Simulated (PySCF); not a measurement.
# `CC=C=C(C)SC`, C₆H₁₀S

Molfile (atoms numbered from 1):
```
C6H10S
     RDKit          3D

 17 16  0  0  0  0  0  0  0  0999 V2000
    2.7834    0.7984    0.5272 C   0  0  0  0  0  0  0  0  0  0  0  0
    1.7758    0.1768   -0.3946 C   0  0  0  0  0  0  0  0  0  0  0  0
    0.6286   -0.3428   -0.0240 C   0  0  0  0  0  0  0  0  0  0  0  0
   -0.5161   -0.8565    0.3663 C   0  0  0  0  0  0  0  0  0  0  0  0
   -0.7002   -2.2970    0.7559 C   0  0  0  0  0  0  0  0  0  0  0  0
   -2.0176    0.0850    0.4822 S   0  0  0  0  0  0  0  0  0  0  0  0
   -1.4612    1.7195   -0.0177 C   0  0  0  0  0  0  0  0  0  0  0  0
    3.7581    0.2898    0.4452 H   0  0  0  0  0  0  0  0  0  0  0  0
    2.4535    0.7507    1.5741 H   0  0  0  0  0  0  0  0  0  0  0  0
    2.9542    1.8556    0.2639 H   0  0  0  0  0  0  0  0  0  0  0  0
    2.0357    0.1588   -1.4637 H   0  0  0  0  0  0  0  0  0  0  0  0
    0.2469   -2.8449    0.6684 H   0  0  0  0  0  0  0  0  0  0  0  0
   -1.4494   -2.7809    0.1089 H   0  0  0  0  0  0  0  0  0  0  0  0
   -1.0596   -2.3743    1.7945 H   0  0  0  0  0  0  0  0  0  0  0  0
   -1.0643    1.7052   -1.0428 H   0  0  0  0  0  0  0  0  0  0  0  0
   -0.6885    2.0995    0.6664 H   0  0  0  0  0  0  0  0  0  0  0  0
   -2.3417    2.3748    0.0249 H   0  0  0  0  0  0  0  0  0  0  0  0
  1  2  1  0
  2  3  2  0
  3  4  2  0
  4  5  1  0
  4  6  1  0
  6  7  1  0
  1  8  1  0
  1  9  1  0
  1 10  1  0
  2 11  1  0
  5 12  1  0
  5 13  1  0
  5 14  1  0
  7 15  1  0
  7 16  1  0
  7 17  1  0
M  END
```

Theory: TDDFT CAM-B3LYP/aug-cc-pVDZ circular dichroism and optical rotation, one conformer, IEF-PCM dimethylsulfoxide (non-equilibrium linear response, no local-field factor) in PySCF. Geometry: PBE0-D3(BJ)/def2-SVP.

No stereocentre is labelled: unless the shape is locked (an allene, a helicene, a hindered biaryl), the mirror image is equally populated and a measured rotation or CD is zero.

Q: Draw the ECD and absorption spectra from the lowest 12 states, each a Gaussian of half-width 0.35 eV at 1/e height.

A: 
```
E (eV)  λ (nm)  Δε (L mol⁻¹ cm⁻¹)  ε (L mol⁻¹ cm⁻¹)
  4.19     296              -0.02              2.26
  4.29     289              -0.05              4.86
  4.39     282              -0.08              9.29
  4.49     276              -0.11              16.8
  4.59     270              -0.08              31.3
  4.69     264              +0.08              63.8
  4.79     259              +0.52               138
  4.89     254              +1.38               292
  4.99     248              +2.79               592
  5.09     244              +4.65              1140
  5.19     239              +6.58              2140
  5.29     234              +7.86              3850
  5.39     230              +7.67              6500
  5.49     226              +5.56              9980
  5.59     222              +1.84             13600
  5.69     218              -2.36             16100
  5.79     214              -5.86             16600
  5.89     210              -8.30             15300
  5.99     207             -10.22             13200
  6.09     204             -12.04             11900
  6.19     200             -13.01             13000
  6.29     197             -11.36             16900
  6.39     194              -5.99             23300
  6.49     191              +2.11             30400
  6.59     188             +10.08             35700
```
Δε uses R in velocity form, ε uses f in length form. Only the states computed contribute, so the short-wavelength end is incomplete.

Cost: the PySCF run behind this (17 atoms in its input) needed 97 s of wall time on one thread of Arm Neoverse V2, with a peak memory of 1.2 GiB. The host was shared with other jobs.
